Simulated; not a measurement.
The numbers below are computed, except where a source is named.
Fr32+, configuration [Kr] 4d10 4f9 (the NIST ground configuration).

Level of theory: Dirac Kohn-Sham, OLYP, spin-unpolarised, spherical densities, point nucleus; open shells are shared between the two j in proportion to 2j + 1 (a radial shooting solver on a logarithmic mesh with Libxc functionals).

Energy parts (hartree):
total: -23820.1999
kinetic: 28503.0817
electron-nucleus: -58666.6701
Hartree: 6741.2623
exchange-correlation: -397.8738

Orbitals (lengths in bohr, moments of r in powers of bohr; r(max) is where P^2 peaks; r(90%) holds 90 % of the orbital's charge):
\begin{tabular}{lrrrrrr}
orbital & occ. & eigenvalue (hartree) & r(max) & r(90%) & <r^2> & <1/r> \\ \hline
1s1/2 & 2 & -3759.131 & 0.008940 & 0.0272 & 0.0003052 & 111.6 \\
2s1/2 & 2 & -719.6057 & 0.05273 & 0.0968 & 0.004537 & 27.89 \\
2p1/2 & 2 & -694.0371 & 0.03815 & 0.0843 & 0.003163 & 27.80 \\
2p3/2 & 4 & -587.0528 & 0.04645 & 0.0969 & 0.004334 & 21.37 \\
3s1/2 & 2 & -206.7400 & 0.1484 & 0.235 & 0.02921 & 10.22 \\
3p1/2 & 2 & -195.2168 & 0.1378 & 0.227 & 0.02639 & 10.12 \\
3p3/2 & 4 & -170.7957 & 0.1543 & 0.250 & 0.03251 & 8.428 \\
3d3/2 & 4 & -152.3239 & 0.1192 & 0.225 & 0.02454 & 8.328 \\
3d5/2 & 6 & -147.2225 & 0.1236 & 0.231 & 0.02618 & 7.969 \\
4s1/2 & 2 & -77.25475 & 0.3276 & 0.486 & 0.1310 & 4.493 \\
4p1/2 & 2 & -72.13781 & 0.3236 & 0.489 & 0.1305 & 4.393 \\
4p3/2 & 4 & -65.47115 & 0.3543 & 0.531 & 0.1549 & 3.822 \\
4d3/2 & 4 & -57.25762 & 0.3409 & 0.535 & 0.1518 & 3.667 \\
4d5/2 & 6 & -55.95570 & 0.3496 & 0.547 & 0.1590 & 3.547 \\
4f5/2 & 3.85714 & -45.39382 & 0.2942 & 0.535 & 0.1429 & 3.323 \\
4f7/2 & 5.14286 & -45.04072 & 0.2978 & 0.541 & 0.1460 & 3.279 \\
\end{tabular}

The highest occupied level is 4f7/2 at -1225.6 eV. The density falls to 0.001 e/bohr^3 at r = 1.13 bohr. Summed over all electrons, <r^2> = 4.536 bohr^2, which gives a Langevin (diamagnetic) susceptibility term of -3.59 x 10^-6 cm^3/mol. For comparison, the ionisation energy in NIST's Atomic Spectra Database is 1250 eV (theoretical). In exact Kohn-Sham theory the highest level is minus the ionisation energy, but local and semilocal functionals leave it too shallow, through self-interaction and a potential that decays too fast; potentials with the right tail come closer.

Beside tabulated values, note that spin-unpolarised runs miss the spin-polarisation part of the exchange energy of open shells.

Timing: the run behind this needed 0.16 s (wall time) on one thread (processor not recorded).
